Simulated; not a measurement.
C$_{3}$H$_{12}$AsGa, charge -1, doublet, at the geometry of the source list (a state made from the parent by changing its charge; the spin is typed, not shown lowest) (a gas-phase anion, which may not be bound at this level). Base run: CAM-B3LYP/3-21G.

Here is a job for the program.
Input:
```yaml
crystal:
  periodic: [false, false, false]
  atoms:
    - {symbol: Ga, position_ang: [-0.54990000, 0.39840000, 0.51300000]}
    - {symbol: C, position_ang: [0.12500000, 2.23830000, -0.06980000]}
    - {symbol: H, position_ang: [0.98540000, 2.14620000, -0.74050000]}
    - {symbol: H, position_ang: [0.44240000, 2.84140000, 0.78660000]}
    - {symbol: H, position_ang: [-0.64780000, 2.80210000, -0.60220000]}
    - {symbol: C, position_ang: [0.22780000, -0.49340000, 2.18020000]}
    - {symbol: H, position_ang: [0.59520000, 0.24510000, 2.89970000]}
    - {symbol: H, position_ang: [1.06950000, -1.14340000, 1.91950000]}
    - {symbol: H, position_ang: [-0.51690000, -1.11110000, 2.69180000]}
    - {symbol: C, position_ang: [-2.14280000, -0.44760000, -0.45040000]}
    - {symbol: H, position_ang: [-2.88170000, 0.30630000, -0.74000000]}
    - {symbol: H, position_ang: [-2.65240000, -1.18480000, 0.17830000]}
    - {symbol: H, position_ang: [-1.82330000, -0.95790000, -1.36510000]}
    - {symbol: As, position_ang: [1.53560000, -1.08990000, -1.39220000]}
    - {symbol: H, position_ang: [2.21200000, -0.51120000, -2.59660000]}
    - {symbol: H, position_ang: [1.19220000, -2.30060000, -2.20100000]}
    - {symbol: H, position_ang: [2.82980000, -1.73790000, -1.01120000]}
basis:
  gaussian:
    orbitals: 3-21G.json
hamiltonian:
  xc: cam_b3lyp
total_charge: -1
magnetization: {spin_polarized: true, initial_magnetization: 1}
```
The basis file holds 3-21G in the JSON format of the Basis Set Exchange.

Each row names what was changed in the base input (with any setting that the change needs).

```json
[
 {"change": "base", "ΔE vs base (eV)": "0.00", "<S^2>": "0.753"},
 {"change": "charge = -1; multiplicity = 6; reference = restricted open-shell", "ΔE vs base (eV)": "?", "<S^2>": "8.750"},
 {"change": "reference = restricted open-shell", "ΔE vs base (eV)": "0.01", "<S^2>": "0.750"},
 {"change": "charge = -1; multiplicity = 4; reference = restricted open-shell", "ΔE vs base (eV)": "6.07", "<S^2>": "3.750"},
 {"change": "charge = -2; multiplicity = 1", "ΔE vs base (eV)": "?", "<S^2>": "0.000"},
 {"change": "charge = 1; multiplicity = 2; reference = restricted open-shell", "ΔE vs base (eV)": "?", "<S^2>": "0.750"},
 {"change": "charge = 0; multiplicity = 1", "ΔE vs base (eV)": "-1.96", "<S^2>": "0.000"},
 {"change": "charge = 0; multiplicity = 3", "ΔE vs base (eV)": "3.77", "<S^2>": "2.015"},
 {"change": "charge = -1; multiplicity = 6", "ΔE vs base (eV)": "12.01", "<S^2>": "8.761"},
 {"change": "charge = -1; multiplicity = 4", "ΔE vs base (eV)": "6.03", "<S^2>": "3.758"},
 {"change": "charge = 1; multiplicity = 2", "ΔE vs base (eV)": "7.01", "<S^2>": "0.768"}
]
```

Task: Complete the blanks.

Result: 
- charge = -1; multiplicity = 6; reference = restricted open-shell, ΔE vs base (eV): 12.07
- charge = -2; multiplicity = 1, ΔE vs base (eV): 7.11
- charge = 1; multiplicity = 2; reference = restricted open-shell, ΔE vs base (eV): 7.06

All states are at the same geometry, so the differences are vertical. Another spin state of an ion may lie lower. Anions depend strongly on diffuse functions, and one that lies above the neutral species isn't bound at this level. A row whose <S^2> is well above S(S+1) is a mixture of spin states.
